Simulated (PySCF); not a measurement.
Compound: C7H14GeO.
Atom-mapped SMILES: `[GeH3:1][O:2][CH:3]1[CH2:4][C:5]2([CH2:6][CH2:7][CH2:8]2)[CH2:9]1`

Cartesian coordinates in Å at the PBE0-D3(BJ)/def2-SVP level; atoms count from 1:
```xyz
23
C7H14GeO angstrom
Ge     3.2841   -0.1408   -0.0398
O      1.7658   -0.9270   -0.5510
C      0.5863   -0.6860    0.1521
C     -0.6658   -1.3718   -0.3992
C     -1.4644   -0.1113   -0.0197
C     -2.2961   -0.1472    1.2862
C     -3.5557    0.2657    0.4959
C     -2.7120    0.3508   -0.7936
C     -0.1353    0.6653   -0.0169
H      4.3597   -0.7426   -0.9499
H      3.5345   -0.4680    1.4475
H      3.1710    1.3854   -0.2316
H      0.7097   -0.9183    1.2296
H     -0.5696   -1.4635   -1.4927
H     -0.9734   -2.3402    0.0249
H     -1.9719    0.5823    2.0445
H     -2.3489   -1.1368    1.7662
H     -4.0120    1.2141    0.8148
H     -4.3477   -0.4968    0.4731
H     -3.0175   -0.3286   -1.6041
H     -2.6188    1.3634   -1.2155
H      0.0805    1.0748   -1.0171
H      0.0072    1.4522    0.7406
```

NICS = −σ at a ghost point: NICS(0) at the centroid of the ring atoms, NICS(1) 1 Å to either side along the normal of their mean plane, zz for the tensor component along that normal. Level: GIAO KT2/pcSseg-1 (PySCF, non-relativistic, gas phase) on the PBE0-D3(BJ)/def2-SVP geometry, one conformer. Spin–orbit coupling is left out although an atom past zinc is present.

Ring bond lengths (Å): C3–C4 1.530, C4–C5 1.540, C5–C9 1.539, C9–C3 1.541; C5–C6 1.549, C6–C7 1.543, C7–C8 1.543, C8–C5 1.539.

**Question.** What do the NICS probes read (ppm)?

**Answer.** 
```json
{"ring": "C3–C4–C5–C9", "type": "4-membered carbocycle; formal bonds all single", "NICS(0)": "-5.7", "NICS(1), two faces": "-4.0 / -2.6", "NICS(1)zz, two faces": "0.1 / 3.5", "rms pucker (Å)": "0.14", "centre to ring atoms, mean (Å)": "1.08"}
{"ring": "C5–C6–C7–C8", "type": "4-membered carbocycle; formal bonds all single", "NICS(0)": "2.0", "NICS(1), two faces": "0.6 / 0.6", "NICS(1)zz, two faces": "5.8 / 5.8", "rms pucker (Å)": "0.01", "centre to ring atoms, mean (Å)": "1.09"}
```

**Question.** What can be read from them?

**Answer.** 
- C3–C4–C5–C9: mean NICS(1)zz 1.8 ppm, near zero. C3, C4, C5, C9 have four or more neighbours, and the NICS criterion for π rings isn't applied. The two faces differ by 3.4 ppm, so no symmetry operation interchanges them.
- C5–C6–C7–C8: mean NICS(1)zz 5.8 ppm, deshielded. C5, C6, C7, C8 have four or more neighbours; no verdict on aromaticity is drawn.

**Question.** What are the shieldings of the ring atoms and their hydrogens in the same run (means over atoms taken as equivalent)?

**Answer.** 
```
   atoms                    environment  σ isotropic (ppm)
      C3     sp3 carbon bound to oxygen              112.8
 C4 (×2)      four-membered-ring carbon              130.9
      C5  sp3 carbon at a ring junction              148.8
      C6      four-membered-ring carbon              143.5
      C7      four-membered-ring carbon              165.1
      C8      four-membered-ring carbon              146.0
     H13               methine hydrogen              27.27
H14 (×2)             methylene hydrogen              29.46
H15 (×2)             methylene hydrogen              28.83
H16 (×2)             methylene hydrogen              28.99
H18 (×2)             methylene hydrogen              29.20
H20 (×2)             methylene hydrogen              28.99
```

**Question.** How do the values depend on the level or the medium?

**Answer.** 
```json
{"level": "KT2/pcSseg-1, gas", "NICS(0), C3–C4–C5–C9": "-5.7", "mean NICS(1)zz, C3–C4–C5–C9": "1.8", "NICS(0), C5–C6–C7–C8": "2.0", "mean NICS(1)zz, C5–C6–C7–C8": "5.8"}
{"level": "PBE0/pcSseg-1, gas", "NICS(0), C3–C4–C5–C9": "-6.2", "mean NICS(1)zz, C3–C4–C5–C9": "1.6", "NICS(0), C5–C6–C7–C8": "1.1", "mean NICS(1)zz, C5–C6–C7–C8": "5.3"}
```

The geometry is the same throughout.

Wall time of the runs with 23 atoms in the input: PBE0/pcSseg-1 NMR shielding, 57 s; KT2/pcSseg-1 NMR shielding, 79 s. They ran on one thread of Arm Neoverse V1. The times give a sense of scale, and aren't a controlled comparison. The machines were shared, so the times are rough.
